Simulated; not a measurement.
`[AlH2][CH]1N[SiH2]1` + `OC=S` → `[AlH2][O]C=S` + `C1N[SiH2]1` at 298.15 K and 1 bar (ligand exchange at the Al–C bond).

Computed with an electronic-structure code on PBE0-D4/def2-TZVP structures; ΔE is electronic, products minus reactants. CCSD(T)/CBS adds triple-zeta CCSD(T) − MP2 to the extrapolated MP2 energy (def2 sets, frozen cores). This one scheme is used for every species. One conformer a species, not always the lowest.

```csv
species,CCSD(T)/CBS energy (Eh),H − E (kJ/mol),S (J/(mol·K))
`[AlH2][CH]1N[SiH2]1`,-627.40035,181.3,327.2
`OC=S`,-512.17609,94.1,260.5
`[AlH2][O]C=S`,-754.82851,108.5,324.0
`C1N[SiH2]1`,-384.79623,167.2,268.2
```

H − E and S are ideal-gas, rigid-rotor, harmonic terms from PBE0-D4/def2-TZVP, for one conformer and one mirror image of each species. 1 Eh = 2625.50 kJ/mol, R = 8.31446 J/(mol·K).

Problem. By hand: ΔE, ΔH, ΔS and ΔG.

Solution. ΔE = (-754.82851) + (-384.79623) − (-627.40035) − (-512.17609) = -0.04830 Eh = -126.8 kJ/mol. Δ(H − E) = 108.5 + 167.2 − 181.3 − 94.1 = 0.3, so ΔH = -126.5 kJ/mol. ΔS = 324.0 + 268.2 − 327.2 − 260.5 = 4.5 J/(mol·K). ΔG = -126.5 − 298.15 × (4.5)/1000 = -127.8 kJ/mol.

Problem. By hand: the equilibrium constant, and the temperature at which ΔG would vanish if ΔH and ΔS stayed fixed.

Solution. log₁₀ K = −ΔG/(RT ln 10) = 22.4. ΔH and −TΔS have one sign here, so there is no such temperature. One of them is within its doubt of zero, so this could turn.

The number of gas molecules stays the same, so ΔS is small and ΔH decides. A doubt of 5 kJ/mol in ΔE shifts log₁₀ K by 0.9 here. Other conformers and mirror images would add mixing entropy, several J/(mol·K) or more a flexible species. These are equilibria of isolated gas molecules and say nothing of rates. Largest T1 diagnostic: 0.018 (customary marks: 0.02 for closed shells, 0.045 for open ones).

Wall times of runs on species here (5 to 10 atoms): PBE0-D4/def2-TZVP relaxation (4 runs), 11 to 48 s each; PBE0-D4/def2-TZVP vibrational analysis (4 runs), 22 s to 2.9 min each. They ran on 2 threads of various AMD EPYC, Arm Neoverse and Intel Xeon processors. The hosts were shared with other jobs. The program was a development build.
